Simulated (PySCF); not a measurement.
**Working out the ionisation energy of Ca**

Ca [Ar] 4s2 (1S) → Ca+ [Ar] 4s1 (2S). All numbers are calculated (PySCF 2.14, no relativity, point nucleus, in def2-QZVPPD (11s6p4d3f, 70 functions)). Frozen: [Ne]. Energies in hartree (1 hartree = 27.21139 eV):

```tsv
part	Ca (lower)	Ca+ (upper)
UHF	-676.757908	-676.569870
CCSD correlation	-0.265890	-0.233516
(T)	-0.009048	-0.006732
```

Question: What does Hartree-Fock give?

Answer: (-676.569870) − (-676.757908) = 0.188038 hartree = 5.117 eV.

Question: What do CCSD and CCSD(T) give?

Answer: The CCSD correlation energies differ by 0.032374 hartree = 0.881 eV and the triples by 0.002316 hartree = 0.063 eV, so CCSD gives 5.998 eV and CCSD(T) 6.061 eV.

Measured between the centres of the two terms (NIST): 6.113 eV, so CCSD(T) (valence and next inner shell) is off by -0.052 eV.

The calculation is non-relativistic.

What remains against the reference includes basis incompleteness, the frozen core and higher excitations.
